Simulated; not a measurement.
`[CH3][Sn][CH3]` + `COCF` → `C[O][Sn][CH3]` + `CCF`  (formal exchange of groups at the Sn–C bond)

Calculated with an electronic-structure code (gas phase, PBE0-D4/def2-TZVP geometries, no zero-point term in ΔE). CCSD(T)/CBS is the MP2 limit (def2-TZVPP, def2-QZVPP) plus CCSD(T) − MP2 in def2-TZVPP, frozen cores. Elements past krypton have def2 core potentials. For Sn outer-core shells are correlated without core-valence functions, which leaves a few kJ/mol of doubt a bond. Each species was taken in one conformer, which may not be the lowest.

| species | SCS-MP2/def2-TZVPP energy (Eh) |
| --- | --- |
| `[CH3][Sn][CH3]` | -293.24216 |
| `COCF` | -253.86584 |
| `C[O][Sn][CH3]` | -368.38278 |
| `CCF` | -178.76195 |

**Question.** Work out ΔE.

**Answer.** ΔE = (-368.38278) + (-178.76195) − (-293.24216) − (-253.86584) = -0.03673 Eh = -1.00 eV. CCSD(T)/CBS gives -1.04 eV.

Largest T1 diagnostic among the species: 0.017.

From PBE to PBE0 (25 % exact exchange), in def2-TZVPP and without D4, ΔE moves by +0.06 eV. Leaving LDA and LC-ωPBE aside and taking each functional with its dispersion term where it has one, the values, not all of them listed here, spread over 0.15 eV, from BLYP-D4 to PBE-QIDH. LDA lies +0.04 eV from PBE without D4. At CCSD(T), def2-SVP lies +0.10 eV from the extrapolated value and def2-TZVPP +0.08 eV.

Wall times of runs on species here (8 to 10 atoms): BLYP-D4/def2-TZVPP single point (4 runs), 1.1 to 3.6 s each on 2 to 4 threads; PBE0-D4/def2-TZVP vibrational analysis (4 runs), 30 to 53 s each on 2 to 4 threads, plus one NVIDIA H100 GPU for one of the runs. They ran on various AMD EPYC and Arm Neoverse processors (where recorded). Some hosts and some GPUs were shared, and the program was a development build.
